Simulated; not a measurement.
All-electron atom: Fr32+ in [Kr] 4d10 4f9. Calculated with a radial shooting solver on a logarithmic mesh with Libxc functionals: scalar-relativistic Kohn-Sham, PBE, spin-unpolarised, spherical densities, point nucleus.

Normalised radial functions P(r) = r R(r), r in bohr:

```
   r/bohr * 3s, o 3d, + 4s (the largest magnitude, 2.69, reaches the edge; | marks zero, & curves that meet)
0.0007354                             o + *
 0.001063                             o  + *
 0.001523                             o  +  *
   0.0022                             o   +   *
 0.003154                             o    +   *
 0.004521                             o    +    *
 0.006531                             o     +    *
 0.009362                             o    +   *
  0.01353                             |o+  *
  0.01939                          *+ | o
  0.02801                 *     +     |   o
  0.04015            *       +        |       o
  0.05755                  *     +    |              o
  0.08315                             |    + *               o
   0.1192                             |           +            * o
   0.1722                             |   +                  o   *
   0.2468               +             |           o *
   0.3566         +                   |  &
   0.5111                   +         &
   0.7326                           + &
    1.059                             &
```

3s: eigenvalue -5635.1 eV, 2 radial nodes at r = 0.0173, 0.0741 bohr, <r> = 0.160 bohr, 90 % of the charge inside 0.235 bohr. 3d: eigenvalue -4064.3 eV, 0 radial nodes, <r> = 0.148 bohr, 90 % of the charge inside 0.229 bohr. 4s: eigenvalue -2103.0 eV, 3 radial nodes at r = 0.0170, 0.0700, 0.187 bohr, <r> = 0.341 bohr, 90 % of the charge inside 0.486 bohr.

Cost: the run behind this needed 0.13 s of wall time on one thread (processor not recorded).
